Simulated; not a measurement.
Reactions of CH7NOSi2 (`C=N[SiH](O)[SiH3]`).

Gas-phase electronic energies from the program, PBE0-D4/def2-TZVP geometries. CCSD(T)/CBS adds triple-zeta CCSD(T) − MP2 to the extrapolated MP2 energy (def2 sets, frozen cores). This one scheme is used for every species. Functionals use def2-TZVPP. def2 core potentials past Kr. For As, Br, Se, Zr outer-core shells are correlated without core-valence functions, which leaves a few kJ/mol of doubt a bond. Scalar relativity is left out up to krypton. One conformer a species, not always the lowest.

```csv
reaction,MP2/CBS(def2) (kJ/mol),ωB97M-V (kJ/mol),CCSD(T)/CBS(def2) (kJ/mol)
`C=N[SiH](O)[SiH3]` + CH₃OH → `CO[SiH](O)[SiH3]` + `C=N`,-58,-60,-60
`C=N[SiH](O)[SiH3]` + CH₄ → `C=N[SiH](C)O` + SiH₄,-15,-16,-10
`C=N[SiH](O)[SiH3]` + CH₄ → `C=N[SiH](C)[SiH3]` + H₂O,102,105,101
`C=N[SiH](O)[SiH3]` + `[NH2][Zr]([F])([F])[F]` → `C=N[SiH](N)[SiH3]` + `[OH][Zr]([F])([F])[F]`,-30,-28,-28
`C=N[SiH](O)[SiH3]` → `N[SiH2]C1O[SiH2]1`,52,59,65
`C=N[SiH](O)[SiH3]` + `C[AsH][SiH3]` → `O[SiH]([SiH3])[SiH3]` + `C=N[AsH]C`,109,105,102
`C=N[SiH](O)[SiH3]` + `CC(O)(F)[SeH]` → `OC(F)([SiH3])[SeH]` + `C=N[SiH](C)O`,-7,-7,-1
`C=N[SiH](O)[SiH3]` + HBr → `C=N[SiH](O)Br` + SiH₄,-127,-118,-115
`C=N[SiH](O)[SiH3]` + `N=C(N)BCl` → `C=N[SiH]([SiH3])Cl` + `N=C(N)BO`,-59,-61,-59
`C=N[SiH](O)[SiH3]` + H₂S → `C=N[SiH](O)S` + SiH₄,-87,-81,-77
```

Largest T1 diagnostic: 0.017, for `[OH][Zr]([F])([F])[F]`.

Wall times of runs on species here (2 to 14 atoms): PBE0-D4/def2-TZVPP single point (25 runs), 0.2 to 7 s each on 2 to 4 threads; CCSD(T)/def2-TZVPP single point (25 runs), 0.3 s to 22 min each on 2 to 4 threads, plus one NVIDIA H100 GPU for one of the runs. They ran on various AMD EPYC, Arm Neoverse and Intel Xeon processors (where recorded). Some hosts and some GPUs were shared, and the program was a development build.
